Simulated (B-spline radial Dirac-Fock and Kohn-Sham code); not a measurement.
# Binding energies of Fr⁴⁷⁺ at several levels of theory

System: Fr⁴⁷⁺, configuration 1s2 2s2 2p6 3s2 3p6 3d10 4s2 4p6 4d4.

The density-functional columns are spherical, spin-unpolarised Dirac-Kohn-Sham results without Breit or QED terms: −ε is minus the orbital energy of the initial state and ΔSCF the difference of two total energies. The reference in the last column comes from relaxed Dirac-Fock hole states (ΔSCF) with Breit and QED corrections and a finite nucleus. All numbers are from a radial finite-basis atomic code, in eV; a selection of levels is shown. The Kohn-Sham columns are given as differences from the reference. For the 1s level of heavy atoms much of the gap between ΔSCF and the reference is the Breit and QED part, -607.8 eV here; for other levels the error of the functional can be larger.

| level | LDA −ε − DF | LDA ΔSCF − DF | Dirac-Fock |
| --- | --- | --- | --- |
| K | -138.0 | +599.3 | 103482.7 |
| L1 | -210.0 | -43.8 | 20995.2 |
| L2 | -145.8 | +61.4 | 20257.8 |
| L3 | -175.9 | -3.5 | 17380.4 |
| M1 | -127.9 | -59.8 | 6933.0 |
| M2 | -104.5 | -32.3 | 6607.7 |
| M3 | -103.0 | -37.5 | 5929.7 |
| M4 | -75.1 | +0.2 | 5417.5 |
| M5 | -77.5 | -4.4 | 5277.8 |
| N1 | -54.3 | -18.6 | 3148.9 |
| N2 | -36.3 | -0.2 | 2997.3 |
| N3 | -38.1 | -4.4 | 2782.1 |
| N4,5 | -30.4 | +4.1 | 2537.4 |

Values without a named source are computed, but for edge energies of neutral atoms, which are taken from tables.
